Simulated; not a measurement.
`C/N=C\[SiH3]` at its PBE0-D4/def2-TZVP geometry, where that method's forces vanish. Total charge 0; spin multiplicity 1.

```xyz
11

C     0.4999    1.5573   -0.2395
N     1.3007    0.3922   -0.4915
C     0.8173   -0.7569   -0.2726
Si   -0.9144   -1.2102    0.3792
H     1.0188    2.1927    0.4836
H     0.4175    2.1358   -1.1639
H    -0.5130    1.3504    0.1374
H     1.4874   -1.5965   -0.4892
H    -1.9851   -0.7321   -0.5356
H    -1.1557   -0.6409    1.7318
H    -0.9734   -2.6919    0.4603
```

What forces (eV/Å) does B3LYP-D4/def2-TZVPP give on these atoms in the Gaussian-basis code of the program? (Best estimate.)

Computed: 
```
C1  -0.130  0.298  0.039
N2   0.158 -0.058 -0.056
C3   0.046 -0.222 -0.014
Si4 -0.143 -0.087  0.057
H5  -0.038 -0.021 -0.032
H6  -0.007 -0.019  0.050
H7   0.072  0.052 -0.028
H8  -0.041  0.041  0.017
H9   0.071 -0.034  0.064
H10  0.014 -0.041 -0.092
H11 -0.001  0.090 -0.004
```

B3LYP here is the variant with VWN-RPA as its local correlation; programs differ in this.

Wall times of runs on this molecule (11 atoms): PBE0-D4/def2-TZVPP single point, 3.8 s; B3LYP-D4/def2-TZVPP single point, 6.5 s; PBE0-D4/def2-TZVP relaxation, 24 s; PBE0-D4/def2-TZVP vibrational analysis, 3.1 min. They ran on 2 threads of Arm Neoverse V1. The hosts were shared with other jobs. The program was a development build.
